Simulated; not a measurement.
CH₇BSi₂ (`B1C[SiH2][SiH2]1`). The species carries charge 0 and has multiplicity 1.

Z-matrix (Å, degrees):
```
Si
C 1 1.942
B 1 2.220 2 42.7
Si 1 2.406 2 85.1 3 29.9
H 1 1.482 2 108.1 3 136.7
H 1 1.480 2 116.6 3 -95.8
H 2 1.091 1 103.1 3 -118.6
H 2 1.087 1 118.1 3 117.2
H 3 1.203 1 107.8 2 -112.6
H 4 1.486 1 103.9 2 95.9
H 4 1.481 1 122.4 2 -135.9
```

(1) What are the harmonic wavenumbers in cm⁻¹ at PBE0-D4/def2-TZVP (finite differences of forces, unscaled)? (Estimate.)

(2) Is this a minimum?

(3) Give the ideal-gas thermochemistry at 298.15 K and 1 bar (rigid rotor, harmonic oscillator; point group C1, symmetry number 1).

(4) And at 400, 500, 600, 800 and 1000 K?

Results:

(1) The program gave: 154, 268, 369, 394, 488, 533, 544, 559, 607, 619, 663, 782, 824, 909, 915, 932, 946, 1044, 1139, 1435, 2224, 2236, 2257, 2263, 2564, 3102, 3184.

(2) Yes, all 27 modes are real.

(3) Zero-point energy 191.1 kJ/mol; H(298) − E = 210.0 kJ/mol; entropy 318.1 J/(mol·K), of which translation 164.4, rotation 108.0, vibration 45.7; G(298) − E = 115.1 kJ/mol.

(4) 
```
T (K)  H − E (kJ/mol)  S (J/mol/K)  G − E (kJ/mol)
  400           222.5        354.0            80.9
  500           237.0        386.2            43.9
  600           253.1        415.5             3.8
  800           289.0        467.1           -84.7
 1000           328.7        511.3          -182.6
```

Wall-clock times of runs on this molecule (11 atoms): PBE0-D4/def2-TZVP relaxation, 56 s; PBE0-D4/def2-TZVP vibrational analysis, 3.7 min. They ran on 2 threads of Arm Neoverse V1. The hosts were shared, so the times are rough. The program was a development build.
